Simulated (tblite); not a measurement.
C10H22B20 (borane linked) at step 13 of a GFN2-xTB optimisation (tblite, gas phase), coordinates in Å:

```
  1 C     8.652   -0.002   -0.001
  2 B     7.610   -0.001    1.205
  3 B     7.612    1.205   -0.002
  4 C     6.454   -0.001    0.002
  5 B     7.609    0.000   -1.206
  6 B     7.608   -1.206   -0.001
  7 H     9.697   -0.002   -0.003
  8 H     7.828   -0.001    2.347
  9 H     7.828    2.349   -0.002
 10 H     7.825   -0.001   -2.351
 11 H     7.827   -2.348    0.000
 12 C     4.974    0.002    0.001
 13 B     3.852   -0.715    0.977
 14 B     3.852    0.978    0.714
 15 C     2.676    0.000    0.001
 16 B     3.853    0.715   -0.977
 17 B     3.852   -0.976   -0.715
 18 H     4.006   -1.406    1.926
 19 H     4.009    1.923    1.409
 20 H     4.006    1.410   -1.922
 21 H     4.008   -1.923   -1.407
 22 C     1.163    0.002    0.000
 23 B     0.001    0.001    1.202
 24 B     0.000    1.203   -0.001
 25 C    -1.162   -0.001    0.000
 26 B    -0.001    0.000   -1.203
 27 B     0.002   -1.202    0.001
 28 H    -0.002    0.001    2.377
 29 H    -0.001    2.378    0.001
 30 H     0.000    0.000   -2.378
 31 H    -0.001   -2.377    0.003
 32 C    -2.675    0.001   -0.001
 33 B    -3.852   -0.715    0.977
 34 B    -3.850    0.976    0.716
 35 C    -4.974   -0.001    0.000
 36 B    -3.851    0.716   -0.976
 37 B    -3.852   -0.978   -0.713
 38 H    -4.008   -1.408    1.924
 39 H    -4.007    1.926    1.406
 40 H    -4.007    1.406   -1.925
 41 H    -4.006   -1.922   -1.409
 42 C    -6.454    0.001   -0.001
 43 B    -7.609    0.000    1.206
 44 B    -7.609    1.205    0.000
 45 C    -8.652   -0.002    0.003
 46 B    -7.610   -0.002   -1.205
 47 B    -7.611   -1.207    0.001
 48 H    -7.826    0.002    2.349
 49 H    -7.827    2.348   -0.003
 50 H    -9.698   -0.002   -0.001
 51 H    -7.829    0.000   -2.349
 52 H    -7.828   -2.350    0.003
```

What are the forces on the atoms (eV/Å)?


```
  1 C     0.41    0.00   -0.01
  2 B    -0.28    0.01   -0.11
  3 B    -0.31   -0.11    0.00
  4 C    -0.06    0.03   -0.03
  5 B    -0.30    0.00    0.11
  6 B    -0.27    0.12   -0.01
  7 H     1.26   -0.01    0.01
  8 H    -0.43    0.00    0.07
  9 H    -0.43    0.04    0.00
 10 H    -0.43    0.00   -0.04
 11 H    -0.43   -0.08    0.00
 12 C    -0.10   -0.04    0.02
 13 B     0.06    0.18   -0.25
 14 B     0.05   -0.25   -0.17
 15 C     0.14    0.03   -0.01
 16 B     0.03   -0.17    0.24
 17 B     0.06    0.24    0.19
 18 H    -0.36    0.27   -0.38
 19 H    -0.37   -0.35   -0.27
 20 H    -0.36   -0.26    0.35
 21 H    -0.36    0.36    0.27
 22 C    -0.06   -0.02    0.00
 23 B    -0.02    0.00   -0.26
 24 B     0.01   -0.25    0.01
 25 C     0.04    0.01   -0.01
 26 B     0.03   -0.01    0.26
 27 B    -0.01    0.26   -0.01
 28 H     0.01    0.00   -0.29
 29 H     0.00   -0.30   -0.01
 30 H     0.00    0.00    0.31
 31 H     0.01    0.30    0.00
 32 C    -0.16   -0.02    0.02
 33 B    -0.05    0.19   -0.23
 34 B    -0.07   -0.24   -0.19
 35 C     0.12    0.03   -0.01
 36 B    -0.07   -0.19    0.24
 37 B    -0.04    0.25    0.16
 38 H     0.36    0.26   -0.36
 39 H     0.37   -0.38   -0.27
 40 H     0.36   -0.27    0.38
 41 H     0.36    0.35    0.27
 42 C     0.07   -0.03    0.01
 43 B     0.30   -0.01   -0.11
 44 B     0.27   -0.12   -0.01
 45 C    -0.41    0.02   -0.05
 46 B     0.27    0.00    0.13
 47 B     0.31    0.12    0.00
 48 H     0.43    0.00    0.07
 49 H     0.43    0.06    0.00
 50 H    -1.25    0.00    0.01
 51 H     0.43    0.00   -0.05
 52 H     0.43   -0.05    0.00
```

Timing: the GFN2-xTB geometry optimisation behind this (52 atoms in its input) took 1.3 s on 2 threads of Arm Neoverse V1, with a peak memory of 0.15 GiB. The host was shared with other jobs, which can slow a run.
